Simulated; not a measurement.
`[SiH3][O][Zn][O][SiH3]` + `S[SiH]1CO1` → `[SiH3]S[SiH]1CO1` + `[OH][Zn][O][SiH3]`  (ligand exchange at the Si–O bond)

Isolated molecules relaxed with PBE0-D4/def2-TZVP; ΔE leaves out vibrations. CCSD(T)/CBS adds triple-zeta CCSD(T) − MP2 to the extrapolated MP2 energy (def2 sets, frozen cores). DFT in def2-TZVPP. B3LYP here is the variant with VWN-RPA as its local correlation; programs differ in this. Scalar relativity is left out up to krypton. Each species was taken in one conformer, which may not be the lowest.

**Question.** Is it downhill or uphill in electronic energy at CCSD(T)/CBS, and by how much? (Best estimate.)

**Answer.** The calculation gave: Uphill: ΔE = +44.5 kJ/mol.

**Question.** What do these levels give: ωB97M-V, B3LYP, HF/def2-TZVPP, MP2/def2-QZVPP, HF/CBS(def2), MP2/CBS(def2)? (An estimate is asked.)

**Answer.** Computed: ωB97M-V 44.1, B3LYP 50.3, HF/def2-TZVPP 73.0, MP2/def2-QZVPP 42.5, HF/CBS(def2) 74.9, MP2/CBS(def2) 40.3 kJ/mol.

Largest T1 diagnostic among the species: 0.016.

The D4 term adds −5.3 kJ/mol with B3LYP and −2.8 kJ/mol with PBE0; it sums over pairs of atoms, weighted by their polarisabilities, and B3LYP, whose exchange is more repulsive, gets the larger term. In def2-TZVPP, CCSD(T) changes the Hartree–Fock value by −24.6 kJ/mol (the triples alone add −4.7 kJ/mol) and MP2 changes it by −28.9 kJ/mol. From PBE to PBE0 (25 % exact exchange), in def2-TZVPP and without D4, ΔE moves by +7.2 kJ/mol.

Wall-clock times of runs on species here (8 to 11 atoms): PBE0-D4/def2-TZVPP single point (4 runs), 2 to 4.8 s each on 2 to 4 threads, plus one NVIDIA H100 GPU for one of the runs; PBE0-D4/def2-TZVP vibrational analysis (3 runs), 68 s to 2.7 min each on 2 to 4 threads, plus one NVIDIA H100 GPU for one of the runs. They ran on various AMD EPYC, Arm Neoverse and Intel Xeon processors. The hosts and some GPUs were shared with other jobs. The program was a development build.
